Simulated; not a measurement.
One change: `OBC(F)Cl` becomes `C[SiH2]C(F)Cl`.

PBE0-D4/def2-TZVP geometries, multiplicity 1. Each molecule was computed in one conformer, which needn't be the lowest.

```tsv
property	`OBC(F)Cl`
size of the dipole moment (ωB97M-V/def2-TZVPP) / D	1.19
LUMO energy (PBE0/def2-TZVPP) / eV	-0.89
HOMO energy (PBE/def2-TZVPP) / eV	-7.06
HOMO energy (PBE0/def2-TZVPP) / eV	-8.53
LUMO energy (ωB97M-V/def2-TZVPP) / eV	1.13
HOMO–LUMO gap (B3LYP/def2-TZVPP) / eV	7.18
```

(1) What does the change do to each property? (An estimate is asked.)

## Answers

(1) Computed: 
```tsv
property	`C[SiH2]C(F)Cl`	shift
size of the dipole moment (ωB97M-V/def2-TZVPP) / D	1.61	0.42
LUMO energy (PBE0/def2-TZVPP) / eV	0.17	1.06
HOMO energy (PBE/def2-TZVPP) / eV	-6.78	0.28
HOMO energy (PBE0/def2-TZVPP) / eV	-8.18	0.35
LUMO energy (ωB97M-V/def2-TZVPP) / eV	1.87	0.74
HOMO–LUMO gap (B3LYP/def2-TZVPP) / eV	7.87	0.69
```

With PBE0 the HOMO rises by 0.35 eV and the LUMO rises by 1.06 eV, so the gap widens by about 0.71 eV. PBE moves the HOMO by 0.28 eV and ωB97M-V by 0.39 eV. Dipoles are sizes alone; their direction can turn.

B3LYP here is the variant with VWN-RPA as its local correlation; programs differ in this.

Positive LUMOs are unbound, so they and the gaps depend on the basis.

Wall times of runs on species here (8 to 11 atoms): PBE0-D4/def2-TZVPP single point (2 runs), 2.6 to 3.6 s each on 2 to 4 threads; B97M-V/def2-TZVPP single point, 12 s on 2 threads; PBE0-D4/def2-TZVP relaxation (2 runs), 21 to 39 s each on 2 to 4 threads; PBE0-D4/def2-TZVP vibrational analysis, 2.3 min on 2 threads. They ran on Arm Neoverse V1 or Arm Neoverse V2. The hosts were shared, and the program was a development build.
